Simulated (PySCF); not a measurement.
PySCF input for bifluoride (F2H), SMILES F.[F-] (of its parts, which are bonded in the computed structure), charge -1, multiplicity 1, PBE-D3(BJ)/def2-TZVPD. Geometry: PBE-D3(BJ)/def2-TZVPD.

```python
import numpy as np
from pyscf import gto, scf, dft, df
from pyscf.hessian import thermo

mol = gto.M(
    atom='''
    F     0.00000000    0.00000000    1.16023964
    H     0.00000000    0.00000000    0.00000000
    F     0.00000000    0.00000000   -1.16023964
    ''',
    basis='def2-TZVPD',
    charge=-1,
    spin=0,
    max_memory=1600,
    verbose=3,
)
mf = dft.RKS(mol, xc='pbe').density_fit(auxbasis='def2-universal-jkfit')
mf.disp = 'd3bj'
mf.grids.level = 3
mf.conv_tol = 1e-11
mf.max_cycle = 100
mf.kernel()

# [left out here: the lines that compute and print the analytic Hessian (its translational invariance restored by hand, since the grid's response is missing), thermochemistry and intensities]
```

Output:

```
converged SCF energy = -200.274204517898

WARN: DFTD3 does not support analytical Hessian, using finite difference


WARN: Mole.unit (angstrom) is changed to Bohr

Mode                                 0                   1                   2
Irrep
Freq [cm^-1]                      597.6066           1244.9113           1244.9113
Reduced mass [au]                  18.9984              1.0333              1.0333
Force const [Dyne/A]                3.9976              0.9435              0.9435
Char temp [K]                     859.8228           1791.1502           1791.1502
Normal mode                   x     y     z       x     y     z       x     y     z
       0   F                 0.00  0.00  0.16   -0.00 -0.03  0.00   -0.03  0.00  0.00
       1   H                -0.00 -0.00 -0.00    0.00  0.98  0.00    0.98 -0.00  0.00
       2   F                 0.00  0.00 -0.16   -0.00 -0.03 -0.00   -0.03  0.00 -0.00
Mode                                 3
Irrep
Freq [cm^-1]                     1454.5345
Reduced mass [au]                   1.0333
Force const [Dyne/A]                1.2880
Char temp [K]                    2092.7513
Normal mode                   x     y     z
       0   F                -0.00 -0.00  0.03
       1   H                 0.00  0.00 -0.98
       2   F                -0.00 -0.00  0.03
temperature 298.1500 [K]
pressure 101325.00 [Pa]
Rotational constants [GHz] inf 9.88040 9.88040
Symmetry number 2
Zero-point energy (ZPE) 0.01035 [Eh]   27166.976 [J/mol]
                           tot       elec      trans        rot        vib
Entropy [J/mol/K]       212.811      0.000    154.438     56.128      2.246
Cv [J/mol/K]             26.975      0.000     12.472      8.314      6.189
Cp [J/mol/K]             35.290      0.000     20.786      8.314      6.189
Internal energy [J/mol]                      3718.434   2478.956  27679.448
Internal energy [Eh]   -200.26130  -200.27420
Enthalpy [J/mol]                             6197.391   2478.956  27679.448
Enthalpy [Eh]          -200.26036
Gibbs free energy [J/mol]                  -39848.348 -14255.505  27009.899
Gibbs free energy [Eh] -200.28452
mode   freq/cm-1   IR/(km/mol)
   1      597.61         0.000
   2     1244.91        59.291
   3     1244.91        59.291
   4     1454.53      3258.869
max |gradient| / (hartree/bohr): 4.724448276442334e-06
APT charges: [-0.8705  0.741  -0.8705]
```

Self-consistency was reached.

Cost: roughly 7 core-seconds.
